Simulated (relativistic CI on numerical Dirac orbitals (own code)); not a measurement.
## Pu42+: computed level list

Calculated at this level of theory: Dirac-Coulomb-Breit CI, separate exchange-only KLI orbitals for each configuration, model QED (radiative potential, 1s self-energy scaled to tabulated hydrogen-like ionisation energies), unscaled Slater integrals (own radial code, finite nucleus).

Configuration list (outside the closed core [Ar] 3d10): 4s2 4p6 4d10 4f6, 4s2 4p6 4d9 4f7, 4s2 4p6 4d10 4f5 5s, 4s2 4p5 4d10 4f7, 4s2 4p6 4d10 4f5 5p, 4s2 4p6 4d10 4f4 5s2, 4s2 4p6 4d10 4f4 5s 5p, 4p6 4d10 4f8, 4s2 4p6 4d10 4f5 6p. Levels of other configurations are missing.

The lowest level is 4s2 4p6 4d10 4f6 5D_0, with 41 % of that term; Hund's rules for 4s2 4p6 4d10 4f6 give 7F with J = 0, of which the calculation keeps J, while another term leads.

| No. | Configuration | Term | J | E (cm⁻¹) | % | Next component (%) | Landé g | jj configuration (%) |
| --- | --- | --- | --- | --- | --- | --- | --- | --- |
| 1 | 4s2 4p6 4d10 4f6 | 5D | 0 | 0 | 41 | 40 3P |  | 4f5/2^6 (95) |
| 2 | 4s2 4p6 4d10 4f6 | 5D | 1 | 88147 | 52 | 32 7F | 1.494 | 4f5/2^5 4f7/2 (94) |
| 3 | 4s2 4p6 4d10 4f6 | 7F | 2 | 137698 | 40 | 29 5D | 1.343 | 4f5/2^5 4f7/2 (64) |
| 4 | 4s2 4p6 4d10 4f6 | 3H | 6 | 152681 | 20 | 17 3K | 1.067 | 4f5/2^5 4f7/2 (93) |
| 5 | 4s2 4p6 4d10 4f6 | 7F | 3 | 163193 | 34 | 13 5D | 1.256 | 4f5/2^5 4f7/2 (66) |
| 6 | 4s2 4p6 4d10 4f6 | 7F | 4 | 180134 | 27 | 17 5G | 1.221 | 4f5/2^5 4f7/2 (64) |
| 7 | 4s2 4p6 4d10 4f6 | 5G | 5 | 185532 | 21 | 19 7F | 1.184 | 4f5/2^5 4f7/2 (67) |
| 8 | 4s2 4p6 4d10 4f6 | 7F | 0 | 200758 | 60 | 24 3P |  | 4f5/2^4 4f7/2^2 (88) |
| 9 | 4s2 4p6 4d10 4f6 | 3F | 2 | 225281 | 23 | 17 7F | 1.094 | 4f5/2^4 4f7/2^2 (67) |
| 10 | 4s2 4p6 4d10 4f6 | 5G | 6 | 233774 | 25 | 23 5L | 1.105 | 4f5/2^4 4f7/2^2 (88) |
| 11 | 4s2 4p6 4d10 4f6 | 7F | 3 | 241927 | 32 | 24 3G | 1.086 | 4f5/2^4 4f7/2^2 (54) |
| 12 | 4s2 4p6 4d10 4f6 | 7F | 1 | 248510 | 37 | 22 3P | 1.230 | 4f5/2^4 4f7/2^2 (74) |
| 13 | 4s2 4p6 4d10 4f6 | 7F | 4 | 257570 | 33 | 24 3H | 1.087 | 4f5/2^4 4f7/2^2 (52) |
| 14 | 4s2 4p6 4d10 4f6 | 5L | 7 | 260901 | 33 | 27 3K | 1.029 | 4f5/2^4 4f7/2^2 (97) |
| 15 | 4s2 4p6 4d10 4f6 | 7F | 5 | 262885 | 31 | 23 3I | 1.077 | 4f5/2^4 4f7/2^2 (59) |
| 16 | 4s2 4p6 4d10 4f6 | 5D | 2 | 276964 | 33 | 20 5F | 1.129 | 4f5/2^4 4f7/2^2 (84) |
| 17 | 4s2 4p6 4d10 4f6 | 3M | 10 | 279515 | 34 | 20 1N | 1.047 | 4f5/2^4 4f7/2^2 (96) |
| 18 | 4s2 4p6 4d10 4f6 | 3H | 5 | 280016 | 19 | 17 5H | 1.053 | 4f5/2^4 4f7/2^2 (89) |
| 19 | 4s2 4p6 4d10 4f6 | 5L | 8 | 284952 | 24 | 22 3K | 1.035 | 4f5/2^4 4f7/2^2 (91) |
| 20 | 4s2 4p6 4d10 4f6 | 3F | 3 | 289556 | 21 | 18 5G | 1.051 | 4f5/2^4 4f7/2^2 (84) |
| 21 | 4s2 4p6 4d10 4f6 | 5H | 4 | 291345 | 25 | 16 5G | 1.030 | 4f5/2^4 4f7/2^2 (83) |
| 22 | 4s2 4p6 4d10 4f6 | 5G | 2 | 297057 | 31 | 18 3P | 1.104 | 4f5/2^4 4f7/2^2 (85) |
| 23 | 4s2 4p6 4d10 4f6 | 5H | 6 | 299238 | 15 | 13 3H | 1.075 | 4f5/2^4 4f7/2^2 (73) |
| 24 | 4s2 4p6 4d10 4f6 | 3M | 9 | 301364 | 28 | 26 5L | 1.054 | 4f5/2^4 4f7/2^2 (85) |
| 25 | 4s2 4p6 4d10 4f6 | 3G | 4 | 307214 | 22 | 19 5H | 1.022 | 4f5/2^4 4f7/2^2 (92) |
| 26 | 4s2 4p6 4d10 4f6 | 5G | 3 | 311102 | 20 | 16 5H | 1.064 | 4f5/2^4 4f7/2^2 (83) |
| 27 | 4s2 4p6 4d10 4f6 | 3H | 5 | 312053 | 24 | 22 5I | 1.064 | 4f5/2^4 4f7/2^2 (91) |
| 28 | 4s2 4p6 4d10 4f6 | 3H | 6 | 315401 | 21 | 20 3I | 1.058 | 4f5/2^4 4f7/2^2 (87) |
| 29 | 4s2 4p6 4d10 4f6 | 3K | 7 | 318701 | 22 | 18 5I | 1.048 | 4f5/2^4 4f7/2^2 (80) |
| 30 | 4s2 4p6 4d10 4f6 | 5I | 6 | 323481 | 20 | 17 3I | 1.058 | 4f5/2^4 4f7/2^2 (90) |
| 31 | 4s2 4p6 4d10 4f6 | 3L | 8 | 323730 | 26 | 24 5K | 1.036 | 4f5/2^4 4f7/2^2 (88) |
| 32 | 4s2 4p6 4d10 4f6 | 3H | 4 | 329795 | 24 | 21 3G | 0.996 | 4f5/2^4 4f7/2^2 (80) |
| 33 | 4s2 4p6 4d10 4f6 | 5D | 0 | 333324 | 66 | 15 3P |  | 4f5/2^4 4f7/2^2 (50) |
| 34 | 4s2 4p6 4d10 4f6 | 5H | 7 | 341110 | 20 | 19 3I | 1.089 | 4f5/2^4 4f7/2^2 (71) |
| 35 | 4s2 4p6 4d10 4f6 | 5K | 5 | 341536 | 21 | 19 5H | 1.018 | 4f5/2^4 4f7/2^2 (59) |
| 36 | 4s2 4p6 4d10 4f6 | 5G | 3 | 344031 | 23 | 17 3G | 1.089 | 4f5/2^4 4f7/2^2 (49) |
| 37 | 4s2 4p6 4d10 4f6 | 5G | 2 | 346712 | 37 | 19 3F | 0.878 | 4f5/2^4 4f7/2^2 (75) |
| 38 | 4s2 4p6 4d10 4f6 | 3H | 6 | 353729 | 20 | 20 7F | 1.094 | 4f5/2^3 4f7/2^3 (62) |
| 39 | 4s2 4p6 4d10 4f6 | 5F | 1 | 353768 | 29 | 27 3D | 0.820 | 4f5/2^3 4f7/2^3 (73) |
| 40 | 4s2 4p6 4d10 4f6 | 3F | 4 | 357000 | 28 | 17 7F | 1.135 | 4f5/2^4 4f7/2^2 (49) |
| 41 | 4s2 4p6 4d10 4f6 | 3K | 8 | 357323 | 33 | 32 5I | 1.120 | 4f5/2^4 4f7/2^2 (53) |
| 42 | 4s2 4p6 4d10 4f6 | 3F | 3 | 362306 | 26 | 23 5F | 1.085 | 4f5/2^3 4f7/2^3 (54) |
| 43 | 4s2 4p6 4d10 4f6 | 5G | 2 | 371559 | 29 | 17 5D | 1.011 | 4f5/2^3 4f7/2^3 (67) |
| 44 | 4s2 4p6 4d10 4f6 | 3H | 5 | 373616 | 27 | 16 7F | 1.107 | 4f5/2^3 4f7/2^3 (46) |
| 45 | 4s2 4p6 4d10 4f6 | 3F | 4 | 374395 | 22 | 22 5F | 1.198 | 4f5/2^4 4f7/2^2 (76) |
| 46 | 4s2 4p6 4d10 4f6 | 5L | 10 | 377534 | 41 | 40 3O | 1.048 | 4f5/2^3 4f7/2^3 (94) |
| 47 | 4s2 4p6 4d10 4f6 | 5F | 5 | 379441 | 24 | 18 3G | 1.142 | 4f5/2^4 4f7/2^2 (59) |
| 48 | 4s2 4p6 4d10 4f6 | 3K | 6 | 380628 | 19 | 19 5H | 1.053 | 4f5/2^3 4f7/2^3 (49) |
| 49 | 4s2 4p6 4d10 4f6 | 3P | 1 | 383855 | 38 | 31 5D | 1.223 | 4f5/2^4 4f7/2^2 (50) |
| 50 | 4s2 4p6 4d10 4f6 | 5D | 3 | 385207 | 35 | 28 5H | 1.058 | 4f5/2^3 4f7/2^3 (83) |
| 51 | 4s2 4p6 4d10 4f6 | 3I | 7 | 386729 | 25 | 22 5H | 1.080 | 4f5/2^3 4f7/2^3 (73) |
| 52 | 4s2 4p6 4d10 4f6 | 3H | 4 | 386786 | 28 | 19 3F | 1.071 | 4f5/2^4 4f7/2^2 (60) |
| 53 | 4s2 4p6 4d10 4f6 | 5L | 9 | 388383 | 44 | 22 3N | 1.040 | 4f5/2^3 4f7/2^3 (83) |
| 54 | 4s2 4p6 4d10 4f6 | 3M | 8 | 390279 | 26 | 25 5L | 1.020 | 4f5/2^3 4f7/2^3 (82) |
| 55 | 4s2 4p6 4d10 4f6 | 5D | 4 | 396206 | 26 | 20 5I | 1.094 | 4f5/2^3 4f7/2^3 (82) |
| 56 | 4s2 4p6 4d10 4f6 | 3O | 11 | 399197 | 64 | 36 3N | 1.031 | 4f5/2^3 4f7/2^3 (100) |
| 57 | 4s2 4p6 4d10 4f6 | 5H | 5 | 401994 | 29 | 22 5G | 1.089 | 4f5/2^3 4f7/2^3 (90) |
| 58 | 4s2 4p6 4d10 4f6 | 3O | 12 | 404645 | 54 | 46 1Q | 1.039 | 4f5/2^3 4f7/2^3 (99) |
| 59 | 4s2 4p6 4d10 4f6 | 3K | 6 | 404760 | 24 | 14 5L | 1.027 | 4f5/2^3 4f7/2^3 (78) |
| 60 | 4s2 4p6 4d10 4f6 | 3F | 2 | 407169 | 27 | 20 3D | 1.048 | 4f5/2^4 4f7/2^2 (72) |
| 61 | 4s2 4p6 4d10 4f6 | 3G | 5 | 407968 | 21 | 19 3I | 1.071 | 4f5/2^3 4f7/2^3 (68) |
| 62 | 4s2 4p6 4d10 4f6 | 5I | 6 | 408846 | 22 | 21 5G | 1.101 | 4f5/2^3 4f7/2^3 (76) |
| 63 | 4s2 4p6 4d10 4f6 | 3K | 7 | 409906 | 34 | 30 5I | 1.080 | 4f5/2^3 4f7/2^3 (95) |
| 64 | 4s2 4p6 4d10 4f6 | 5P | 1 | 410890 | 37 | 27 5F | 1.450 | 4f5/2^3 4f7/2^3 (95) |
| 65 | 4s2 4p6 4d10 4f6 | 5K | 9 | 412642 | 37 | 24 3N | 1.074 | 4f5/2^3 4f7/2^3 (97) |
| 66 | 4s2 4p6 4d10 4f6 | 5G | 3 | 414642 | 26 | 21 3D | 1.063 | 4f5/2^3 4f7/2^3 (77) |
| 67 | 4s2 4p6 4d10 4f6 | 3H | 4 | 418041 | 20 | 18 5G | 0.984 | 4f5/2^3 4f7/2^3 (71) |
| 68 | 4s2 4p6 4d10 4f6 | 3K | 8 | 420598 | 44 | 31 3M | 1.037 | 4f5/2^3 4f7/2^3 (79) |
| 69 | 4s2 4p6 4d10 4f6 | 3P | 0 | 421273 | 47 | 22 1S |  | 4f5/2^4 4f7/2^2 (47) |
| 70 | 4s2 4p6 4d10 4f6 | 3I | 5 | 421986 | 25 | 22 3H | 1.002 | 4f5/2^3 4f7/2^3 (88) |

Energies count from the lowest computed level. Filled j subshells are mostly left out of the jj labels.

The mean weight of the leading LS term, summed over parents, in these 70 levels is 30 %, and that of the leading jj configuration (from the same eigenvectors) 76 %, so the LS labels are nominal.

At this charge energies of transitions that change n are usually good to better than 1 %, and those within a shell (Δn = 0) to a few per cent.

LS names give the leading component of a level, which can be under half, so a name can repeat, a term be missing and a line seem to break the LS rules.

Timing: the calculation behind this took 15 s of wall time on one thread (processor not recorded).
